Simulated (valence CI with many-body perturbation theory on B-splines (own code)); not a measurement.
Energy levels of Ra74+

Method: valence CI with perturbative core correlation (CI+MBPT): four valence electrons over a frozen Dirac-Fock core [Ne], a basis of 9 s, 9 p, 8 d, 6 f, 3 g, 1 h functions for each j, with the one-electron correlation potential Σ1, the two-electron term Σ2, the three-electron term Σ3, Breit, model QED; selected CI, second order for the rest, scaled by the run's own slope (own B-spline code, finite nucleus).

No measured spectrum was set against this ion. As an estimate, large intervals hold to a few tenths of a per cent, small ones and those within an open d or f shell to about a per cent.

Levels 1 to 42 of 42, with energies above the lowest level, (3s^2 3p1/2^2) J=0. "Leading %" is the weight of the configuration and term that name the level; weights of strongly mixed levels are sums over their largest components and can fall short, so below about 35 % the name and the second component can differ from the true leading terms, or belong to a minority configuration. In the jj column 3d3/2^4 stands for four electrons in 3d with j = 3/2. Lifetimes count E1, E2, E3, M1 and M2 decay at the calculated energies, and are blank where another channel may lead or the interval is too uncertain; long ones can be off by a factor of two.

```csv
No.,Configuration,Term,J,E (eV),Leading %,Leading jj,Lifetime,Second component
1,3s2.3p2,3P,0,0.0,68,3s^2 3p1/2^2 (100 %),,32 % 3s2.3p2 1S
2,3s2.3p2,3P,1,821.5,100,3s^2 3p1/2 3p3/2 (100 %),299 ps,
3,3s2.3p2,1D,2,832.5,65,3s^2 3p1/2 3p3/2 (100 %),7.63 ns,34 % 3s2.3p2 3P
4,3s.3p3,3P°,2,1047.8,48,3s 3p1/2^2 3p3/2 (98 %),21.0 ps,25 % 3s.3p3 5S°
5,3s.3p3,3D°,1,1078.8,24,3s 3p1/2^2 3p3/2 (76 %),361 fs,24 % 3s.3p3 1P°
6,3s2.3p.3d,3F°,2,1095.6,74,3s^2 3p1/2 3d3/2 (99 %),57.3 ps,19 % 3s2.3p.3d 1D°
7,3s2.3p.3d,3D°,1,1155.6,39,3s^2 3p1/2 3d3/2 (77 %),44.8 fs,24 % 3s2.3p.3d 1P°
8,3s2.3p.3d,3P°,2,1301.9,47,3s^2 3p1/2 3d5/2 (98 %),1.25 ps,34 % 3s2.3p.3d 3D°
9,3s2.3p.3d,3F°,3,1304.4,48,3s^2 3p1/2 3d5/2 (100 %),1.70 ps,29 % 3s2.3p.3d 1F°
10,3s.3p2.3d,3D,1,1327.7,47,3s 3p1/2^2 3d3/2 (100 %),10.8 ps,35 % 3s.3p2.3d 5F
11,3s.3p2.3d,3D,2,1337.3,30,3s 3p1/2^2 3d3/2 (99 %),11.1 ps,16 % 3s.3p2.3d 5F
12,3s.3p2.3d,3D,3,1528.2,38,3s 3p1/2^2 3d5/2 (99 %),1.59 ps,18 % 3s.3p2.3d 5D
13,3s.3p2.3d,3D,2,1545.9,26,3s 3p1/2^2 3d5/2 (99 %),1.48 ps,24 % 3s.3p2.3d 3F
14,3s2.3p2,3P,2,1663.5,65,3s^2 3p3/2^2 (99 %),61.2 ps,34 % 3s2.3p2 1D
15,3s2.3p2,1S,0,1688.7,67,3s^2 3p3/2^2 (99 %),82.2 ps,32 % 3s2.3p2 3P
16,3s.3p3,3D°,2,1855.3,49,3s 3p1/2 3p3/2^2 (95 %),426 fs,45 % 3s.3p3 5S°
17,3s.3p3,3D°,3,1879.7,95,3s 3p1/2 3p3/2^2 (95 %),602 fs,
18,3s.3p3,3P°,0,1891.6,82,3s 3p1/2 3p3/2^2 (82 %),361 fs,17 % 3s2.3p.3d 3P°
19,3s.3p3,1D°,2,1908.6,50,3s 3p1/2 3p3/2^2 (65 %),181 fs,16 % 3s2.3p.3d 3D°
20,3s.3p3,3P°,1,1911.2,28,3s 3p1/2 3p3/2^2 (76 %),223 fs,19 % 3s.3p3 3S°
21,3s.3p3,3P°,1,1927.1,32,3s 3p1/2 3p3/2^2 (98 %),65.8 fs,28 % 3s.3p3 3S°
22,3s2.3p.3d,3F°,3,1963.8,48,3s^2 3p3/2 3d3/2 (95 %),102 fs,38 % 3s2.3p.3d 1F°
23,3s2.3p.3d,3P°,1,1974.1,41,3s^2 3p3/2 3d3/2 (76 %),51.4 fs,30 % 3s2.3p.3d 3D°
24,3s2.3p.3d,3P°,0,1975.0,82,3s^2 3p3/2 3d3/2 (82 %),64.4 fs,18 % 3s.3p3 3P°
25,3s2.3p.3d,3D°,2,1975.1,34,3s^2 3p3/2 3d3/2 (62 %),41.2 fs,25 % 3s.3p3 1D°
26,3s.3p2.3d,5F,2,2113.8,32,3s 3p1/2 3p3/2 3d3/2 (82 %),1.31 ps,14 % 3s.3p2.3d 3P
27,3s2.3p.3d,3F°,4,2115.2,99,3s^2 3p3/2 3d5/2 (99 %),165 ps,
28,3s.3p2.3d,5D,0,2120.5,76,3s 3p1/2 3p3/2 3d3/2 (96 %),5.83 ps,14 % 3s.3p2.3d 3P
29,3s.3p2.3d,5D,1,2123.4,49,3s 3p1/2 3p3/2 3d3/2 (100 %),3.35 ps,23 % 3s.3p2.3d 5F
30,3s2.3p.3d,1D°,2,2128.5,43,3s^2 3p3/2 3d5/2 (98 %),1.88 ps,43 % 3s2.3p.3d 3P°
31,3s.3p2.3d,5F,3,2130.7,41,3s 3p1/2 3p3/2 3d3/2 (99 %),3.02 ps,36 % 3s.3p2.3d 3F
32,3p4,3P,2,2144.7,35,3p1/2^2 3p3/2^2 (53 %),208 fs,18 % 3p4 1D
33,3s.3p2.3d,3G,4,2152.6,32,3s 3p1/2 3p3/2 3d3/2 (98 %),14.5 ps,21 % 3s.3p2.3d 1G
34,3s2.3p.3d,3D°,3,2153.6,65,3s^2 3p3/2 3d5/2 (97 %),733 fs,32 % 3s2.3p.3d 1F°
35,3p4,1S,0,2163.5,43,3p1/2^2 3p3/2^2 (66 %),174 fs,23 % 3p4 3P
36,3s2.3p.3d,1P°,1,2167.4,62,3s^2 3p3/2 3d5/2 (98 %),1.00e+03 fs,26 % 3s2.3p.3d 3P°
37,3s.3p2.3d,3F,2,2169.0,53,3s 3p1/2 3p3/2 3d3/2 (86 %),178 fs,9 % 3s2.3d2 3F
38,3s.3p2.3d,3D,3,2179.2,32,3s 3p1/2 3p3/2 3d3/2 (98 %),93.2 fs,19 % 3s.3p2.3d 1F
39,3s.3p2.3d,3P,1,2184.9,29,3s 3p1/2 3p3/2 3d3/2 (99 %),87.4 fs,24 % 3s.3p2.3d 5P
40,3s.3p2.3d,3G,3,2189.3,39,3s 3p1/2 3p3/2 3d3/2 (99 %),83.8 fs,20 % 3s.3p2.3d 3F
41,3s.3p2.3d,3D,1,2190.8,47,3s 3p1/2 3p3/2 3d3/2 (99 %),73.7 fs,14 % 3s.3p2.3d 1P
42,3s.3p2.3d,3D,2,2190.9,22,3s 3p1/2 3p3/2 3d3/2 (83 %),57.4 fs,16 % 3s.3p2.3d 5P
```

The ionisation energy to 3s2.3p 2P°_1/2 of the next ion comes out as 10188 eV (NIST: 10190 ± 90 eV (theoretical)). All 42 levels together are meant to be complete up to 2215.9 eV.

Cost: the calculation behind this took 32 s of wall time on one thread of Arm Neoverse V1. The host was shared with other jobs, which can slow a run.
